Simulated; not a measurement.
Species: sum formula MoOCl3 (charge 0, doublet). The spin state was set by rule; other spins were not relaxed. SMILES: [O]=[Mo]([Cl])([Cl])[Cl]
Structure (B3LYP-D3(BJ)/def2-TZVP minimum search):
```xyz
5

Mo     0.2094    -0.1352    -0.1817
O      1.6866    -0.6764    -0.7115
Cl     0.6596     0.8721     1.7932
Cl    -0.7067     1.5327    -1.4060
Cl    -1.2638    -1.7525     0.3966
```
Charge 0, spin multiplicity 2.

Property: atomisation energy (electronic, to ground-state atoms), in kcal/mol. Correlated levels leave the core frozen unless marked. Open shells are spin-unrestricted. Spin-orbit coupling is left out. Frozen are the shells of the preceding noble gas and the d and f shells that filled before the atom's block. Past Kr the def2 sets carry scalar-relativistic core potentials. The coupled-cluster limit lacks core correlation, which all-electron functionals hold. CBS(X,Y): correlation extrapolated as X^-3; Hartree-Fock from the larger set. [CCSD(T)-MP2]/basis is that difference in the basis named.

```
level                                                                 program  atomisation energy (kcal/mol)
-------------------------------------------------------------  --------------  -----------------------------
r2SCAN-D4/def2-TZVPD                                          unnamed + dftd4                          423.2
B3LYP-D3(BJ)/def2-TZVPD                                       unnamed + dftd3                          417.9
r2SCAN0/def2-TZVPD                                                    unnamed                          384.9
LC-wPBE/def2-TZVPD                                                    unnamed                     (withheld)
CCSD/def2-SVPD                                                        unnamed                          349.6
RI-MP2/CBS(def2-TZVPPD,def2-QZVPPD)+[CCSD(T)-MP2]/def2-TZVPPD         unnamed                          414.7
```

Question: Complete the blanks.

Answer: 
- LC-wPBE/def2-TZVPD, atomisation energy (kcal/mol): 394.6
